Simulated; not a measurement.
Effect of the nuclear size on neutral francium, [Rn] 7s1. All-electron calculation, Dirac Kohn-Sham, LDA (Slater exchange, Perdew-Wang correlation), spin-unpolarised, spherical densities, finite nucleus; Fermi nuclear charge, rms radius 5.6951 fm. Program: a radial shooting solver on a logarithmic mesh with Libxc functionals. The rms radius is varied about that value; shifts are against it.

rms radius (fm)  total energy shift (eV)  density at nucleus (e/bohr^3)  1s1/2 shift (meV)  2s1/2 shift (meV)  5p1/2 shift (meV)  6s1/2 shift (meV)  6p1/2 shift (meV)  7s1/2 shift (meV)  7p1/2 (empty) shift (meV)
4.5959                             -78.6                      4.527e+06             -30900              -4940              0.274              -10.5               1.09             -0.545                      0.366
5.2509                             -32.8                      4.237e+06             -12900              -2060              0.110              -4.39              0.455             -0.227                      0.153
5.6951                                 0                      4.069e+06              0.000              0.000              0.000              0.000              0.000              0.000                      0.000
6.0311                              25.7                      3.955e+06              10100               1610             -0.082               3.44             -0.356              0.178                     -0.120
6.5437                              66.3                      3.798e+06              26100               4160             -0.205               8.87             -0.917              0.459                     -0.309

Slopes of the eigenvalues against <r^2> in GHz/fm^2, as finite differences over the two radii next to the reference (eigenvalue slopes, not the field-shift constants of lines): 1s1/2 632000, 2s1/2 101000, 5p1/2 -5.29, 6s1/2 215, 6p1/2 -22.3, 7s1/2 11.1, 7p1/2 (empty) -7.48.

Run times: 5 timed runs behind this needed 0.23 s of wall time each, on one thread (processor not recorded).
